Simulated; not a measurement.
Numerical settings for neutral curium, [Rn] 5f7 6d1 7s2. Method: scalar-relativistic Kohn-Sham, PBE, spin-polarised, spherical densities, finite nucleus; open shells are filled with parallel spins first (spin-orbit coupling, left out, can overturn this in heavy ions); Fermi nuclear charge, rms radius 5.8153 fm; computed with a radial shooting solver on a logarithmic mesh with Libxc functionals. The defaults (mesh step 0.008 in ln r, mesh end at 40 bohr or more with all orbitals vanishing there, Anderson mixing 0.5 over 9 steps, residual threshold near 1e-9 with the energy settled to 1e-9 hartree or 1e-11 of itself, here a cap of 95 iterations) give E = -31199.515 hartree and 6d at -2.458 eV in 15 iterations. Run on one thread of a shared host, so times are rough (Intel(R) Xeon(R) Platinum 8559C): 0.35 s of CPU time, 0.35 s wall, 15 iterations on 2440 mesh points. Changes against that run (0 stands for a change within the tolerance of the run):

setting                    iterations         converged  E (mhartree)  e(6d) (meV)  CPU (s)
mesh step in ln r 0.012            15               yes             0            0     0.25
mesh step in ln r 0.05             15               yes        +0.395      -0.0117     0.07
mesh step in ln r 0.12              2                no      diverged            -     0.01
mesh end (bohr) 20                 15               yes             0      +0.0255     0.35
mesh end (bohr) 1                  14  level above zero     +5.48e+05    +1.18e+06      0.3
residual threshold 0.001           10               yes             0       +0.124     0.28
residual threshold 1e-13           36               yes             0            0     0.52
mixing 0.01                        43               yes             0            0     0.91
linear mixing, mixing 0.8          95                no     +1.49e+04    -9.06e+04      3.8
linear mixing, mixing 0.5          30               yes             0            0     0.55
mixing history 3                   19               yes             0            0     0.39
iteration cap 2                     2                no     -1.21e+03    -2.87e+03      0.1

Settled on a wrong energy, with an occupied level pushed above zero by the early mesh end: mesh end (bohr) 1 (+548 hartree). Apart from these: no run marked as converged misses the energy by more than 1 mhartree. A mesh that ends early acts as a hard wall.
